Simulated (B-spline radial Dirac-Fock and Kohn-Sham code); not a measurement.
# How the levels of actinium move as electrons are removed

Method: multi-electron Dirac-Fock with separately optimised hole states, Breit and Lamb-shift corrections added in first order. Computed with an atomic code on a B-spline grid. Each ion is free and in its tabulated ground configuration. No correlation.

Reference: Ac²³⁺, [Kr] 4d10 4f14 5s2 5p4, with L1 (2s) 20430.1 eV, L3 (2p3/2) 16448.0 eV, M1 (3s) 5572.7 eV, N1 (4s) 1822.1 eV, N5 (4d5/2) 1187.0 eV, Kα1 (K-L3) 90888.0 eV, Kβ1 (K-M3) 102851.1 eV, Lα1 (L3-M5) 12662.5 eV. Shifts from it, in eV (a dash: the subshell is empty, belongs to an open shell averaged over j, or its hole state is left out as unreliable):

```
  ion           configuration  L1 (2s)  L3 (2p3/2)  M1 (3s)  N1 (4s)  N5 (4d5/2)     Kα1     Kβ1     Lα1
Ac²⁴⁺  [Kr] 4d10 4f14 5s2 5p3    +41.7       +41.6    +39.8    +37.7       +37.4   +2.16   +4.19   +1.69
Ac²⁵⁺  [Kr] 4d10 4f14 5s2 5p2    +84.0       +83.9    +80.1    +75.8       +75.3   +4.43   +8.57   +3.44
Ac²⁶⁺  [Kr] 4d10 4f14 5s2 5p1   +127.1      +126.9   +121.1   +114.4      +113.6   +6.79  +13.14   +5.26
Ac²⁷⁺      [Kr] 4d10 4f14 5s2   +170.7      +170.5   +162.5   +153.5      +152.3   +9.24  +17.89   +7.16
Ac²⁸⁺      [Kr] 4d10 4f14 5s1   +216.2      +216.7   +205.8        –      +193.5  +11.11  +22.00   +9.04
Ac²⁹⁺          [Kr] 4d10 4f14   +263.0      +263.6   +250.3   +235.3      +235.1  +14.10  +27.31  +11.00
Ac³⁰⁺          [Kr] 4d10 4f13   +331.2      +331.8   +319.1   +295.3      +291.9  +12.71  +25.73  +10.70
Ac³¹⁺          [Kr] 4d10 4f12   +400.9      +401.5   +389.3   +356.2      +349.6  +11.26  +24.19  +10.47
Ac³²⁺          [Kr] 4d10 4f11   +472.2      +472.7   +460.9   +418.0      +408.2   +9.77  +22.72  +10.32
```

Over this range L1 (2s) moves by +472.2 eV and Kα1 by +9.8 eV: a line is a difference of two levels that shift in the same direction.
